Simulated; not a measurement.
Values are calculated unless marked as measured or tabulated.
K, configuration [Ne] 3s2 3p5 4s1 3d1 (not the ground configuration).

Level of theory: scalar-relativistic Kohn-Sham, exchange-only PBE, spin-polarised, spherical densities, point nucleus; open shells are filled with parallel spins first (a radial shooting solver on a logarithmic mesh with Libxc functionals).

Energy parts (Ry):
| part | energy |
|---|---|
| total | -1201.30035 |
| kinetic | 1209.80512 |
| electron-nucleus | -2855.43946 |
| Hartree | 509.17548 |
| exchange | -64.84148 |

Orbitals (lengths in bohr, moments of r in powers of bohr; <r^-3> diverges for s and p1/2):
1s up: occ. 1; eigenvalue (Ry) -259.3799; <r^4> 0.0002013
1s down: occ. 1; eigenvalue (Ry) -259.3605; <r^4> 0.0002013
2s up: occ. 1; eigenvalue (Ry) -26.33853; <r^4> 0.05668
2s down: occ. 1; eigenvalue (Ry) -26.31468; <r^4> 0.05646
2p up: occ. 3; eigenvalue (Ry) -20.97078; <r^-3> 155.2; <r^4> 0.04872
2p down: occ. 3; eigenvalue (Ry) -20.94104; <r^-3> 155.2; <r^4> 0.04849
3s up: occ. 1; eigenvalue (Ry) -2.89731; <r^4> 5.344
3s down: occ. 1; eigenvalue (Ry) -2.75165; <r^4> 5.380
3p up: occ. 3; eigenvalue (Ry) -1.66063; <r^-3> 15.38; <r^4> 9.547
3p down: occ. 2; eigenvalue (Ry) -1.51747; <r^-3> 15.36; <r^4> 9.633
4s up: occ. 1; eigenvalue (Ry) -0.23832; <r^4> 825.8
3d up: occ. 1; eigenvalue (Ry) -0.06495; <r^-3> 0.4048; <r^4> 1172

The highest occupied level is 3d up at -0.884 eV. Summed over all electrons, <r^2> = 57.39 bohr^2, which gives a Langevin (diamagnetic) susceptibility term of -45.4 x 10^-6 cm^3/mol. Spin moment in Bohr magnetons: 3. The density falls to 0.001 e/bohr^3 at r = 4.90 bohr.

Run on one thread of a shared host, so times are rough (Arm Neoverse N1): 0.19 s of CPU time, 0.19 s wall, 14 iterations on 2669 mesh points.
